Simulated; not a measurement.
Cf27+, 71 electrons, occupied as [Xe] 4f14 5d3 (the NIST ground configuration). Calculated with a radial shooting solver on a logarithmic mesh with Libxc functionals: scalar-relativistic Kohn-Sham, PBE, spin-unpolarised, spherical densities, point nucleus.

Unscreened Slater integrals over Kohn-Sham orbitals (cm^-1).

integral    value
F0(5d,5d)  291800
F2(5d,5d)  155050
F4(5d,5d)  107430
F0(5d,5p)  303340
F2(5d,5p)  160770
G1(5d,5p)  202550
G3(5d,5p)  129330
F0(5d,5s)  315200
G2(5d,5s)  146210
F0(5d,4f)  363490
F2(5d,4f)  110190
F4(5d,4f)   55993
G1(5d,4f)   31507
G3(5d,4f)   34025
G5(5d,4f)   28866
F0(5p,5p)  317080
F2(5p,5p)  171010
F0(5p,5s)  331400
G1(5p,5s)  218440
F0(5p,4f)  387590
F2(5p,4f)  126800
G2(5p,4f)   38157
G4(5p,4f)   35919
F0(5s,5s)  349070
F0(5s,4f)  418550
G3(5s,4f)   48649
F0(4f,4f)  642230
F2(4f,4f)  335500
F4(4f,4f)  217710
F6(4f,4f)  158880

Derived for the open shells (J is the average intra-shell exchange parameter used in DFT+U). 5d: Racah B = F2/49 - 5 F4/441 = 1946 cm^-1, C = 35 F4/441 = 8526 cm^-1, C/B = 4.38, F4/F2 = 0.693, J = (F2 + F4)/14 = 18750 cm^-1.

Timing: the calculation behind this took 0.16 s of wall time on one thread (processor not recorded).
